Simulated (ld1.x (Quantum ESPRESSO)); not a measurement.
**Pseudopotential generation for Pu (Z = 94): RRKJ, PBEsol, fully relativistic.**

ld1.x (Quantum ESPRESSO) 7.5 input, shortened:

```
&input
   title='Pu', zed=94., rel=2, dft='PBESOL', iswitch=3,
   config='[Rn] 5f5 6d0 7s0 7p0', rel_dist='average'
 /
 &inputp
   pseudotype=2, tm=.false., lloc=2,
   nlcc=.false.
 /
4
6S  1  0   2.00   0.00  2.10  2.10  0.0
6P  2  1   6.00   0.00  2.50  2.50  0.0
5F  4  3   5.00   0.00  1.75  1.75  0.0
6D  3  2   0.00   0.00  2.20  2.20  0.0
 &test
   configts(1)='5f5 6s2 6p6 6d0 7s0 7p0'
 /
```

Open shells are filled in proportion to 2j + 1 (rel_dist='average').

All-electron outer shells of the reference configuration (PBEsol, scalar-relativistic, ld1.x):

```tsv
shell	level (eV)	outermost node (bohr)	outermost maximum (bohr)
5p	-250.67	0.39	0.67
5d	-133.51	0.41	0.76
6s	-75.46	0.75	1.29
6p	-47.77	0.85	1.54
5f	-28.37	0.42	0.98
6d	-22.72	1.02	2.10
7s	-22.44	1.64	2.95
7p	-16.14	2.01	3.69
```

What the tests gave:

- Ghost test: no extra level below or beside the all-electron valence levels (s, p1/2, p3/2, f5/2, f7/2, d3/2, d5/2 tested) (spherical-Bessel basis up to 400 Ry, 20 bohr box)
- Largest excitation error: +983 meV (all-electron minus pseudo) for 5f6 6s1 6p6 6d0 7s2 7p0, out of 7 test configurations

Generation and tests took about 6.8 s on one core of a shared server CPU.
